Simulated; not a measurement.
Cf XLVIII, 51 electrons, occupied as [Kr] 4d10 4f5. Calculated with a radial shooting solver on a logarithmic mesh with Libxc functionals: Dirac Kohn-Sham, PBE, spin-unpolarised, spherical densities, finite nucleus; open shells fill j = l - 1/2 first; Fermi nuclear charge, rms radius 5.84 fm (estimated from 0.836 A^(1/3) + 0.57 fm).

Unscreened Slater integrals over Kohn-Sham orbitals (eV). Large and small components are both included. Empty in this configuration: 4f7/2.

integral,value
"F0(4f5/2,4f5/2)",89.088
"F2(4f5/2,4f5/2)",47.609
"F4(4f5/2,4f5/2)",31.186
"F0(4f5/2,4d5/2)",83.708
"F2(4f5/2,4d5/2)",41.296
"F4(4f5/2,4d5/2)",26.675
"G1(4f5/2,4d5/2)",40.809
"G3(4f5/2,4d5/2)",28.462
"G5(4f5/2,4d5/2)",21.003
"F0(4f5/2,4d3/2)",85.076
"F2(4f5/2,4d3/2)",42.269
"G1(4f5/2,4d3/2)",43.295
"G3(4f5/2,4d3/2)",29.915
"F0(4f5/2,4p3/2)",83.242
"F2(4f5/2,4p3/2)",41.303
"G2(4f5/2,4p3/2)",31.272
"G4(4f5/2,4p3/2)",23.219
"F0(4f5/2,4f7/2)",88.476
"F2(4f5/2,4f7/2)",47.375
"F4(4f5/2,4f7/2)",31.054
"G2(4f5/2,4f7/2)",46.753
"G4(4f5/2,4f7/2)",30.665
"G6(4f5/2,4f7/2)",22.488
"F0(4d5/2,4d5/2)",80.674
"F2(4d5/2,4d5/2)",40.996
"F4(4d5/2,4d5/2)",27.879
"F0(4d5/2,4d3/2)",81.829
"F2(4d5/2,4d3/2)",41.431
"G2(4d5/2,4d3/2)",41.024
"G4(4d5/2,4d3/2)",27.915
"F0(4d5/2,4p3/2)",80.227
"F2(4d5/2,4p3/2)",40.878
"G1(4d5/2,4p3/2)",50.416
"G3(4d5/2,4p3/2)",32.365
"F0(4d5/2,4f7/2)",83.215
"F2(4d5/2,4f7/2)",41.333
"F4(4d5/2,4f7/2)",26.793
"G1(4d5/2,4f7/2)",41.391
"G3(4d5/2,4f7/2)",28.855
"G5(4d5/2,4f7/2)",21.291
"F0(4d3/2,4d3/2)",83.060
"F2(4d3/2,4d3/2)",41.999
"F0(4d3/2,4p3/2)",81.344
"F2(4d3/2,4p3/2)",41.201
"G1(4d3/2,4p3/2)",49.844
"G3(4d3/2,4p3/2)",32.142
"F0(4d3/2,4f7/2)",84.553
"F2(4d3/2,4f7/2)",42.274
"G3(4d3/2,4f7/2)",29.886
"G5(4d3/2,4f7/2)",21.961
"F0(4p3/2,4p3/2)",80.033
"F2(4p3/2,4p3/2)",41.408
"F0(4p3/2,4f7/2)",82.769
"F2(4p3/2,4f7/2)",41.366
"G2(4p3/2,4f7/2)",31.694
"G4(4p3/2,4f7/2)",23.508
"F0(4f7/2,4f7/2)",87.882
"F2(4f7/2,4f7/2)",47.165
"F4(4f7/2,4f7/2)",30.942
"F6(4f7/2,4f7/2)",22.694

Run time: the calculation behind this took 0.1 s on one thread (processor not recorded).
